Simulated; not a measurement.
One change: `[CH2]1[CH2][GaH]1` becomes `[GeH3][CH]1[CH2][GaH]1`.

PBE0-D4/def2-TZVP geometries, multiplicity 1.

Scalar relativity is left out up to krypton.

```
                                        property  `[CH2]1[CH2][GaH]1`
size of the dipole moment (B3LYP/def2-TZVPP) / D                 0.63
             HOMO–LUMO gap (PBE/def2-TZVPP) / eV                 2.38
            HOMO–LUMO gap (PBE0/def2-TZVPP) / eV                 4.21
              HOMO energy (PBE0/def2-TZVPP) / eV                -5.56
               HOMO energy (PBE/def2-TZVPP) / eV                -4.55
               LUMO energy (PBE/def2-TZVPP) / eV                -2.17
```

Task: Give the same properties after the change, and the shifts. (An estimate is asked.)

Result: The calculation gave: 
```tsv
property	`[GeH3][CH]1[CH2][GaH]1`	shift
size of the dipole moment (B3LYP/def2-TZVPP) / D	1.34	0.71
HOMO–LUMO gap (PBE/def2-TZVPP) / eV	3.21	0.83
HOMO–LUMO gap (PBE0/def2-TZVPP) / eV	4.80	0.59
HOMO energy (PBE0/def2-TZVPP) / eV	-5.85	-0.29
HOMO energy (PBE/def2-TZVPP) / eV	-5.06	-0.51
LUMO energy (PBE/def2-TZVPP) / eV	-1.85	0.32
```

With PBE0 the HOMO falls by 0.29 eV and the LUMO rises by 0.29 eV, so the gap widens by about 0.58 eV. PBE moves the HOMO by -0.51 eV and ωB97M-V by -0.07 eV. The zero-point energy changes by 37.8 kJ/mol with +9 modes. Dipoles are sizes alone; their direction can turn.

B3LYP here is the variant with VWN-RPA as its local correlation; programs differ in this.

Wall times of runs on species here (8 to 11 atoms): PBE0-D4/def2-TZVPP single point (2 runs), 2.3 to 5 s each; B97M-V/def2-TZVPP single point (2 runs), 5.5 to 16 s each; PBE0-D4/def2-TZVP relaxation (2 runs), 9.5 to 62 s each; PBE0-D4/def2-TZVP vibrational analysis (2 runs), 65 s to 3.8 min each. They ran on 2 to 4 threads of AMD EPYC 9B14 or Arm Neoverse V1 (where recorded). Some hosts were shared, and the program was a development build.
